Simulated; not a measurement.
A set of 12 reactions (hydrogenolysis), with CCSD(T)/CBS values in kJ/mol:

```tsv
reaction	ΔE
`B[CH2][GaH2]` + H₂ → `[CH3][GaH2]` + BH₃	25.7
`[F][Ga]([SH])[SH]` + H₂ → `[F][GaH][SH]` + H₂S	66.9
`C=C(I)[CH2][AlH2]` + H₂ → `C=CI` + `[CH3][AlH2]`	-27.2
`N=C[CH2][SnH3]` + H₂ → `[CH3][SnH3]` + `C=N`	-32.9
`CC(F)(F)CF` + H₂ → `CC(F)F` + `CF`	-36.3
`C=CCC#CC` + H₂ → `C#CC` + `C=CC`	-47.0
`C[NH][In]([F])[F]` + H₂ → `[F][InH][F]` + CH₃NH₂	-20.2
`BC(=O)C=S` + H₂ → `BC=O` + `C=S`	-30.6
`CCOCC#N` + H₂ → `CC#N` + `CCO`	-111.8
`CC(N)S` + H₂ → `NCS` + CH₄	-54.2
`B[CH2][GaH2]` + H₂ → `[GaH3]` + `BC`	12.1
`[GeH3][SnH3]` + H₂ → `[SnH4]` + GeH₄	32.0
```

Isolated molecules relaxed with PBE0-D4/def2-TZVP; ΔE leaves out vibrations. CBS: MP2 limit from def2 TZ/QZ plus the TZ coupled-cluster correction, frozen cores. This one scheme is used for every species. DFT in def2-TZVPP. B3LYP here is the variant with VWN-RPA as its local correlation; programs differ in this. def2 core potentials past Kr. For Ga, Ge, I, In, Sn outer-core shells are correlated without core-valence functions, which leaves a few kJ/mol of doubt a bond. Scalar relativity is left out up to krypton. One conformer a species, not always the lowest. Close contacts that the SMILES don't draw, and that count in the energies: Al···I 2.94 Å in `C=C(I)[CH2][AlH2]`; O···B 1.72 Å in `BC(=O)C=S`.

(1) Give the mean, mean absolute and largest difference (level minus CCSD(T)/CBS, kJ/mol) for: PBE-D4, ωB97X-V, ωB97M-V, B2PLYP, PBE, B3LYP, HF/def2-TZVPP, MP2/def2-TZVPP, SCS-MP2/def2-TZVPP, CCSD/def2-TZVPP, CCSD(T)/def2-TZVPP, HF/def2-QZVPP, SCS-MP2/def2-QZVPP, MP2/CBS(def2). (An estimate is asked.)

The largest T1 diagnostic in the set is 0.021, for `BC=O` (customary mark 0.02).

CCSD(T)/CBS is a level of theory with its own doubt, and the functionals carry their triple-zeta basis error, so these figures describe this set and don't rank the functionals.

## Answers

(1) The calculation gave: 
```json
{"level": "PBE-D4", "mean": "4.4", "mean absolute": "5.8", "largest": "20.6"}
{"level": "ωB97X-V", "mean": "-4.7", "mean absolute": "5.7", "largest": "-13.3"}
{"level": "ωB97M-V", "mean": "-3.4", "mean absolute": "4.8", "largest": "-13.3"}
{"level": "B2PLYP", "mean": "-7.3", "mean absolute": "7.3", "largest": "-14.9"}
{"level": "PBE", "mean": "-1.9", "mean absolute": "5.9", "largest": "14.4"}
{"level": "B3LYP", "mean": "-13.1", "mean absolute": "13.1", "largest": "-26.3"}
{"level": "HF/def2-TZVPP", "mean": "-29.9", "mean absolute": "29.9", "largest": "-52.8"}
{"level": "MP2/def2-TZVPP", "mean": "4.8", "mean absolute": "5.1", "largest": "12.5"}
{"level": "SCS-MP2/def2-TZVPP", "mean": "-2.4", "mean absolute": "3.0", "largest": "-9.9"}
{"level": "CCSD/def2-TZVPP", "mean": "-8.5", "mean absolute": "8.5", "largest": "-14.8"}
{"level": "CCSD(T)/def2-TZVPP", "mean": "-2.5", "mean absolute": "2.8", "largest": "-10.4"}
{"level": "HF/def2-QZVPP", "mean": "-30.2", "mean absolute": "30.2", "largest": "-52.9"}
{"level": "SCS-MP2/def2-QZVPP", "mean": "-1.4", "mean absolute": "2.1", "largest": "-4.8"}
{"level": "MP2/CBS(def2)", "mean": "7.3", "mean absolute": "7.3", "largest": "13.3"}
```

Wall times of runs on species here (2 to 14 atoms): PBE0-D4/def2-TZVPP single point (36 runs), 0.05 to 9 s each on 2 to 4 threads, plus one NVIDIA H100 GPU for one of the runs; wB97X-V/def2-TZVPP single point (36 runs), 0.15 to 12 s each on 2 to 4 threads, plus one NVIDIA H100 GPU for one of the runs; wB97M-V/def2-TZVPP single point (36 runs), 0.15 to 16 s each on 2 to 4 threads, plus one NVIDIA H100 GPU for one of the runs; PBE0-D4/def2-TZVP relaxation (36 runs), 0.15 to 85 s each on 2 to 4 threads, plus one NVIDIA H100 GPU for one of the runs; CCSD(T)/def2-TZVPP single point (36 runs), 0.1 s to 19 min each on 2 to 4 threads, plus one NVIDIA H100 GPU for one of the runs; PBE0-D4/def2-TZVP vibrational analysis (33 runs), 0.15 s to 4 min each on 2 to 4 threads. They ran on various AMD EPYC, Arm Neoverse and Intel Xeon processors (where recorded). Some hosts and some GPUs were shared with other jobs. The program was a development build.
